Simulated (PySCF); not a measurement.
Lowest singlet excitation (eV) of eight silicon and germanium compounds: TDA-PBE beside TDA-CAM-B3LYP, computed with PySCF for isolated molecules in the bases named; differences from unrounded values. The eight are the first of their class met in an unordered collection, after screening for sound electronic states; none was chosen by its value. Each molecule has one DFT geometry for both levels.

```tsv
molecule	basis	TDA-CAM-B3LYP	TDA-PBE	difference
CH₇FOSi₂, SMILES C[SiH2]O[SiH2]F	def2-SVPD	7.77	6.69	-1.07
Si(NMe2)(SH) (C2H7NSSi), SMILES CN(C)[Si]S (connectivity only; charge and spin as stated), neutral, multiplicity 1	def2-SVPD	4.52	4.36	-0.17
C4H12OSi, SMILES CCOC[SiH2]C	def2-SVPD	6.65	5.28	-1.37
CH7NSi3, SMILES [SiH2]1[Si@@H]([SiH3])N=C1	def2-SVPD	3.70	3.48	-0.21
C2H4N2OSi, SMILES C1N=C[Si@H](O)N=1	def2-SVPD	3.37	2.66	-0.71
C2H4FNOSi, SMILES C[Si@@H](F)OC#N	def2-SVPD	7.56	6.59	-0.97
Ge(H)3(NMe2) (C₂H₉GeN), SMILES [GeH3][N](C)C	def2-SVPD	5.48	4.49	-1.00
C₄H₈Si, SMILES C(=C(C)[SiH3])=C	def2-SVPD	5.71	5.39	-0.32
```

TDA-PBE lies below TDA-CAM-B3LYP in 8 and above it in 0 of the eight; the mean signed difference is -0.73 and the largest -1.37 eV.
